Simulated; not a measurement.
Reactions of `CCCCCCCO`.

Computed with an electronic-structure code on PBE0-D4/def2-TZVP structures; ΔE is electronic, products minus reactants. CBS: MP2 limit from def2 TZ/QZ plus the TZ coupled-cluster correction, frozen cores. This one scheme is used for every species. DFT in def2-TZVPP. For Sc outer-core shells are correlated without core-valence functions, which leaves a few kJ/mol of doubt a bond. Scalar relativity is left out up to krypton. Each species was taken in one conformer, which may not be the lowest.

```tsv
reaction	B2PLYP (eV)	PBE-D4 (eV)	MP2/CBS(def2) (eV)
`CCCCCCCO` + `C=COC` → `C=COCCCC` + `CCCCO`	-0.18	-0.16	-0.15
`CCCCCCCO` + HCl → `CCCCCCl` + `CCO`	0.04	0.05	0.12
`CCCCCCCO` + H₂ → `CCCCCC` + CH₃OH	-0.55	-0.48	-0.45
`CCCCCCCO` + `[CH3][Sc]1234([OH])[C@H]5[C@@H]1[C@@H]2[C@@H]3[C@H]54` → `CC[C@]12[C@H]3[C@H]4[C@H]5[C@@H]1[Sc]4532([CH3])[OH]` + `CCCCCO`	-0.12	-0.19	-0.24
`CCCCCCCO` + CH₄ → `CCCCCO` + `CCC`	0.03	0.05	0.09
`CCCCCCCO` + `CCCC` → `CCCCCCCCCCO` + CH₄	0.02	-0.05	-0.09
```

Problem. Give the CCSD(T)/CBS values in the same order. (Estimate.)

Solution. Computed: -0.15, 0.13, -0.48, -0.19, 0.08, -0.07 eV.

Largest T1 diagnostic: 0.012, for `[CH3][Sc]1234([OH])[C@H]5[C@@H]1[C@@H]2[C@@H]3[C@H]54`.

Wall times of runs on species here: PBE0-D4/def2-TZVP vibrational analysis (9 runs), 0.15 s to 3.7 min each. They ran on 2 to 4 threads of Arm Neoverse V1 (where recorded). Some shared hosts; development build.
